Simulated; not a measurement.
Input:
A basis named .json is the Basis Set Exchange file of that set.

Input:
```yaml
crystal:
  periodic: [false, false, false]
  atoms:
    - {symbol: Si, position_ang: [-0.01747651, 0.01787335, 0.74815160]}
    - {symbol: Cl, position_ang: [1.14481131, 1.35055980, -0.31392892]}
    - {symbol: Cl, position_ang: [-1.13041889, -1.36527904, -0.30219592]}
basis:
  gaussian:
    orbitals: aug-cc-pV_Q+d_Z.json
    fitting: {mean_field: def2-universal-jkfit, correlation: aug-cc-pVQZ-RIFIT.json}
magnetization: {spin_polarized: true, initial_magnetization: 2}
correlation: {method: mp2, electrons: outside_noble_gas}
```

Q: What final total energy does it print?

A: -1208.50975 Eh (RI-MP2/aug-cc-pV(Q+d)Z). The basis has 267 functions.

This is an excited triplet: at this geometry the singlet lies 2.12 eV lower at RI-MP2/CBS(aug-cc-pV(T+d)Z,aug-cc-pV(Q+d)Z)+[CCSD(T)-MP2]/aug-cc-pV(T+d)Z.
